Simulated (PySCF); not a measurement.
All values below come from PySCF with ωB97X-D3(BJ)/def2-TZVP // PBE0-D3(BJ)/def2-TZVP. Gas-phase values, no solvent. One relaxed conformer stands for a flexible species; it need not be the lowest. Delta-SCF ions had no search for a lower state. Excitations are Tamm–Dancoff values on a coarser integration grid. The basis has no diffuse functions, so Rydberg states are missing or too high.

Reference species (SMILES): `[Si@H]1([SiH3])[SiH2]C1` (neutral, multiplicity 1).

```yaml
T1 excitation (TDA): 4.44 eV
vertical ionisation energy (Delta-SCF): 8.62 eV
S1–T1 gap (TDA): 1.11 eV
HOMO–LUMO gap: 10.33 eV
```

Changed species: `C([SiH2][SiH3])=[SiH2]` (Si–C–Si–Si torsion 0°).

Task: What does the change do to the T1 excitation (TDA), vertical ionisation energy (Delta-SCF), S1–T1 gap (TDA) and HOMO–LUMO gap?

Result: the T1 excitation (TDA) drops by 1.52 eV, to 2.92 eV; the vertical ionisation energy (Delta-SCF) rises by 0.20 eV, to 8.82 eV; the S1–T1 gap (TDA) increases by 1.23 eV, to 2.34 eV; the HOMO–LUMO gap falls by 0.88 eV, to 9.45 eV.
